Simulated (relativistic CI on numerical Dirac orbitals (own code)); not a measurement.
**Level scheme of At77+**

Computed by Dirac-Coulomb-Breit CI, orbitals from a KLI potential per configuration, model QED (radiative potential, 1s self-energy scaled to tabulated hydrogen-like ionisation energies), unscaled Slater integrals (own radial code, finite nucleus).

CI space (outside the closed core 1s2): 2s²2p⁴, 2s2p⁵, 2p⁶, 2s²2p³3s, 2p⁵3s, 2s²2p³3p, 2p⁵3p, 2s²2p³3d, 2p⁵3d, 2s2p⁴3s, 2s2p⁴3p, 2s2p⁴3d, 2s²2p³4s, 2s²2p³4p, 2s²2p³4d, 2s²2p³4f. Levels of other configurations are missing.

The lowest level is 2s²2p⁴ ³P2, with 68 % of that term; Hund's rules for 2s²2p⁴ give ³P with J = 2, in agreement.

| No. | Configuration | Term | J | E (10³ cm⁻¹) | % | Next component (%) |
| --- | --- | --- | --- | --- | --- | --- |
| 1 | 2s²2p⁴ | ³P | 2 | 0 | 68 | 32 ¹D |
| 2 | 2s²2p⁴ | ¹S | 0 | 610 | 66 | 34 ³P |
| 3 | 2s²2p⁴ | ³P | 1 | 21667 | 100 |  |
| 4 | 2s²2p⁴ | ¹D | 2 | 21815 | 68 | 32 ³P |
| 5 | 2s2p⁵ | ³P° | 2 | 25792 | 100 |  |
| 6 | 2s2p⁵ | ¹P° | 1 | 26631 | 64 | 36 ³P° |
| 7 | 2s²2p⁴ | ³P | 0 | 43791 | 65 | 34 ¹S |
| 8 | 2s2p⁵ | ³P° | 0 | 47593 | 100 |  |
| 9 | 2s2p⁵ | ³P° | 1 | 47931 | 64 | 36 ¹P° |
| 10 | 2p⁶ | ¹S | 0 | 52792 | 99 |  |
| 11 | 2p³(2P°)3s | ³P° | 2 | 91994 | 49 | 23 ⁵S° |
| 12 | 2p³(2P°)3s | ¹P° | 1 | 92083 | 33 | 28 ³D° |
| 13 | 2p³(2P°)3p | ³P | 1 | 93235 | 33 | 19 ⁵P |
| 14 | 2p³(2P°)3p | ³D | 2 | 93241 | 26 | 22 ¹D |
| 15 | 2p³(2P°)3p | ³D | 3 | 99459 | 51 | 23 ⁵P |
| 16 | 2p³(4S°)3p | ³P | 1 | 99467 | 34 | 29 ¹P |
| 17 | 2p³(2P°)3p | ³P | 2 | 99754 | 46 | 22 ¹D |
| 18 | 2p³(2D°)3p | ³P | 0 | 100017 | 68 | 31 ¹S |
| 19 | 2p³(2P°)3d | ³D° | 2 | 100606 | 33 | 29 ³F° |
| 20 | 2p³(2P°)3d | ³F° | 3 | 100680 | 27 | 22 ¹F° |
| 21 | 2p³(2P°)3d | ³D° | 1 | 100720 | 36 | 27 ³P° |
| 22 | 2p³(2P°)3d | ³P° | 0 | 100773 | 65 | 24 ⁵D° |
| 23 | 2p³(2P°)3d | ³F° | 4 | 102100 | 52 | 23 ⁵D° |
| 24 | 2p³(4S°)3d | ³D° | 2 | 102216 | 34 | 29 ³P° |
| 25 | 2p³(2P°)3d | ³D° | 3 | 102361 | 49 | 21 ¹F° |
| 26 | 2p³(4S°)3d | ³D° | 1 | 102494 | 31 | 30 ¹P° |
| 27 | 2p³(4S°)3s | ⁵S° | 2 | 113532 | 55 | 35 ³D° |
| 28 | 2p³(4S°)3s | ³S° | 1 | 113652 | 55 | 44 ³D° |
| 29 | 2p³(2D°)3s | ³D° | 3 | 113726 | 100 |  |
| 30 | 2p³(2D°)3s | ¹D° | 2 | 113818 | 67 | 32 ³D° |
| 31 | 2p³(2P°)3s | ³P° | 0 | 114283 | 100 |  |
| 32 | 2p³(2P°)3s | ³P° | 1 | 114311 | 67 | 33 ¹P° |
| 33 | 2p³(4S°)3p | ⁵P | 1 | 114734 | 46 | 22 ³D |
| 34 | 2p³(2D°)3p | ³F | 2 | 114798 | 34 | 28 ³P |
| 35 | 2p³(2D°)3p | ³F | 3 | 114924 | 44 | 33 ¹F |
| 36 | 2p³(2D°)3p | ³P | 2 | 115370 | 49 | 22 ¹D |
| 37 | 2p³(2P°)3p | ³D | 1 | 115461 | 74 | 22 ¹P |
| 38 | 2p³(2P°)3p | ³P | 0 | 115971 | 65 | 34 ¹S |
| 39 | 2s2p⁴(3P)<4P>3s | ⁵P | 3 | 117087 | 69 | 31 ³D |
| 40 | 2s2p⁴(3P)<4P>3s | ³P | 2 | 117396 | 58 | 18 ³D |
| 41 | 2s2p⁴(1S)<2S>3s | ³S | 1 | 118184 | 65 | 21 ⁵P |
| 42 | 2s2p⁴(3P)<2P>3s | ¹P | 1 | 118263 | 34 | 34 ³D |
| 43 | 2s2p⁴(3P)<2P>3s | ³P | 2 | 118339 | 58 | 19 ¹D |
| 44 | 2s2p⁴(3P)<4P>3p | ⁵P° | 2 | 118400 | 29 | 25 ³P° |
| 45 | 2s2p⁴(3P)<4P>3p | ³D° | 3 | 118402 | 41 | 23 ⁵D° |
| 46 | 2s2p⁴(1S)<2S>3s | ¹S | 0 | 118569 | 65 | 34 ³P |
| 47 | 2s2p⁴(1S)<2S>3p | ³P° | 1 | 119451 | 50 | 24 ¹P° |
| 48 | 2s2p⁴(3P)<2P>3p | ³P° | 1 | 119461 | 33 | 22 ³D° |
| 49 | 2s2p⁴(1S)<2S>3p | ³P° | 0 | 119462 | 77 | 20 ⁵D° |
| 50 | 2s2p⁴(3P)<2P>3p | ³D° | 2 | 119473 | 30 | 26 ³F° |
| 51 | 2p³(4S°)3p | ⁵P | 3 | 121005 | 55 | 23 ³F |
| 52 | 2p³(4S°)3p | ³P | 0 | 121012 | 100 |  |
| 53 | 2p³(4S°)3p | ³P | 2 | 121030 | 39 | 30 ³D |
| 54 | 2p³(2D°)3p | ¹P | 1 | 121148 | 52 | 26 ³D |
| 55 | 2p³(2D°)3p | ³F | 4 | 121181 | 100 |  |
| 56 | 2p³(2D°)3p | ³D | 3 | 121188 | 71 | 26 ¹F |
| 57 | 2p³(2D°)3p | ³P | 1 | 121562 | 78 | 11 ¹P |
| 58 | 2p³(2D°)3p | ¹D | 2 | 121654 | 50 | 31 ³P |
| 59 | 2p³(2P°)3p | ³P | 1 | 121872 | 52 | 27 ³S |
| 60 | 2p³(2P°)3p | ³D | 2 | 121878 | 41 | 37 ¹D |
| 61 | 2p³(4S°)3d | ⁵D° | 1 | 122225 | 48 | 37 ³D° |
| 62 | 2p³(2D°)3d | ³F° | 2 | 122236 | 41 | 36 ⁵D° |
| 63 | 2p³(4S°)3d | ⁵D° | 0 | 122249 | 55 | 23 ³P° |
| 64 | 2p³(2D°)3d | ³G° | 3 | 122280 | 42 | 26 ³D° |
| 65 | 2p³(2D°)3d | ³G° | 4 | 122385 | 50 | 39 ¹G° |
| 66 | 2p³(2D°)3d | ³F° | 3 | 122537 | 40 | 29 ³D° |
| 67 | 2p³(2D°)3d | ³D° | 2 | 122566 | 39 | 30 ³P° |
| 68 | 2p³(2D°)3d | ³P° | 1 | 122624 | 46 | 32 ³S° |
| 69 | 2p³(2P°)3d | ³F° | 2 | 122949 | 71 | 19 ¹D° |
| 70 | 2p³(2P°)3d | ³D° | 1 | 123161 | 49 | 33 ¹P° |

Energies count from the lowest computed level; ° marks odd parity. Percentages are summed over parent terms; the parents shown are those of the largest component, closed shells are left out there, and <> holds an intermediate term.

The mean weight of the leading LS term, summed over parents, in these 70 levels is 56 %, and that of the leading jj configuration (from the same eigenvectors) 100 %, so jj coupling describes them better and the LS labels are nominal.

At this charge energies of transitions that change n are usually good to better than 1 %, and those within a shell (Δn = 0) to a few per cent.

LS names give the leading component of a level, which can be under half, so a name can repeat, a term be missing and a line seem to break the LS rules.

Timing: the run behind this needed 0.98 s of wall time on one thread (processor not recorded).
